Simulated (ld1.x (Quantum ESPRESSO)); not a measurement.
# What one change does to a pseudopotential (polonium, TM)

* Element: polonium (Po)
* Generator: ld1.x (Quantum ESPRESSO) 7.5
* Type: norm-conserving Troullier–Martins (Kleinman–Bylander form)
* Functional: LDA (PZ)
* Relativity: fully relativistic
* Frozen core: [Xe] 4f14 5d10
* Valence charge: 6
* Reference configuration: 6s2 6p2 (charge +2)
* Partial waves: 6p (bound): rc 1.80 bohr; 6s (bound): rc 1.70 bohr
* Local potential: the s channel
* Core correction: Bessel-smoothed model core inside 1.05 bohr

Open shells are filled in proportion to 2j + 1 (rel_dist='average').

Change: core correction none.

Cutoffs: the cutoffs (Ry, on a coarse ladder) from which the occupation-weighted sum of valence levels, in a spherical-Bessel basis at the reference potential, stays within 10 and 1 mRy of its value at 400 Ry; they do not see the model core or the augmentation charge, which bear on the density cutoff. Errors are all-electron minus pseudo energies relative to the spin-unpolarised reference configuration.

How do hardness, ghosts and transferability respond?

The potential gets neither clearly harder nor softer (35 Ry and 80 Ry → 35 Ry and 80 Ry); both files keep a bound ghost (d); of the 7 tests that both files solve, the error grows in 4 and shrinks in 0 by more than 15 % and 0.3 meV (median size 23.9 → 38.6 meV). Exchange and correlation are not linear in the density, so unscreening with the valence charge alone errs where core and valence overlap; a model core restores that term.

```tsv
quantity	base	changed
cutoff, loose	35 Ry	35 Ry
cutoff, tight	80 Ry	80 Ry
bound ghosts	d	d
error for 6s2 6p4, meV [ΔE -27.11 eV]	-33	+43
error for 6s2 6p3, meV [ΔE -17.49 eV]	-14	+14
error for 6s2 6p1, meV [ΔE 26.12 eV]	-30	+27
error for 6s2 6p0, meV [ΔE 61.42 eV]	-173	+151
error for 6s2 6p3.5, meV [ΔE -23.23 eV]	-24	+28
error for 6s1 6p5, meV [ΔE -15.85 eV]	-8.7	+69
error for 6s1 6p4, meV [ΔE -5.55 eV]	-5.0	+39
s: phases at 1.94 bohr within 0.05 rad from the reference energy up to (Ry; the scan ends near 5)	2.5	2.5
p1/2: phases at 1.94 bohr within 0.05 rad from the reference energy up to (Ry; the scan ends near 5)	to the end of the scan	to the end of the scan
p3/2: phases at 1.94 bohr within 0.05 rad from the reference energy up to (Ry; the scan ends near 5)	-0.5	-0.5
```

 A true bound ghost makes a file unfit for plane-wave use even where its test errors are small: the radial tests pick states by their node count and pass the ghost by.

The phases are scanned on a grid, which can step over a narrow ghost, so a range of agreement may be shorter than given.

Run times: of two timed runs behind this, the shorter took 2.1 s of wall time and the longer 2.9 s, on one thread (processor not recorded).
